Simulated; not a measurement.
The numbers below are computed, except where a source is named.
Exchange energies: the exact (Fock) value of the Kohn-Sham orbitals and density-functional approximations, as 100 (|E| - |E exact|)/|E exact|, negative where the magnitude is too small. Species: Ir4+ [Xe] 4f14 5d5; Al3+ [Ne]; Gd3+ [Xe] 4f7. Level of theory: non-relativistic Kohn-Sham, LDA (Slater exchange, Perdew-Wang correlation), spin-polarised, spherical densities, point nucleus (a radial shooting solver on a logarithmic mesh with Libxc functionals). Every spin shell is full or empty, so the densities are truly spherical. Functionals are evaluated on that one density, not self-consistently.

functional           Ir4+      Al3+      Gd3+
exact (hartree)  -322.571  -17.3661  -235.689
LDA                 -3.83     -8.60     -4.20
B88                 +0.12     -0.01     +0.16
PBEsol              -1.78     -3.74     -1.92
PW86                -0.33     +0.51     -0.19
OPTX                +1.91     +0.01     +1.68
WC                  -0.59     -1.77     -0.62
G96                 +0.51     +0.12     +0.53
EV93                -0.44     +1.56     -0.32
TPSS                -0.37     +0.30     -0.26
revTPSS             -0.86     -0.31     -0.82
SCAN                +0.10     +0.35     +0.19
r2SCAN              -0.14     +0.14     -0.07
MS2                 -0.62     +0.19     -0.54
Tao-Mo              -0.79     -0.03     -0.73

Run times: 3 timed runs behind this needed 0.15 to 0.39 s of wall time each, on one thread (processor not recorded).
